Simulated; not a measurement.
Results of a calculation; reference values are marked as such.
Charge is removed step by step from the 7p down level of Ts, starting from [Rn] 5f14 6d10 7s2 7p(up 3, down 2). Code: a radial shooting solver on a logarithmic mesh with Libxc functionals. Model: scalar-relativistic Kohn-Sham, r2SCAN, spin-polarised, spherical densities, finite nucleus; meta-GGA in the generalised Kohn-Sham scheme; Fermi nuclear charge, rms radius 6.13 fm (estimated from 0.836 A^(1/3) + 0.57 fm).

| removed (e) | E - E(0) (eV) | eigenvalue (eV) | E minus straight line (eV) |
|---|---|---|---|
| 0 | 0.000 | -5.961 | 0.000 |
| 0.25 | 1.685 | -7.535 | -0.604 |
| 0.5 | 3.768 | -9.143 | -0.810 |
| 0.75 | 6.256 | -10.780 | -0.612 |
| 1 | 9.156 | -12.447 | 0.000 |

Removing the whole electron costs 9.156 eV by Delta-SCF, against 5.961 eV from minus the eigenvalue at the starting occupation. Slater's transition state (half an electron removed) gives 9.143 eV. Integrating minus the eigenvalue over the occupation (Janak's theorem) gives 9.163 eV. In this scalar-relativistic scheme the density is built from large components alone, so the theorem holds only approximately. The mean slope of the eigenvalue, de/dn, is 6.49 eV per electron.

Timing: 5 timed runs behind this took 0.43 s of wall time each, on one thread (processor not recorded).
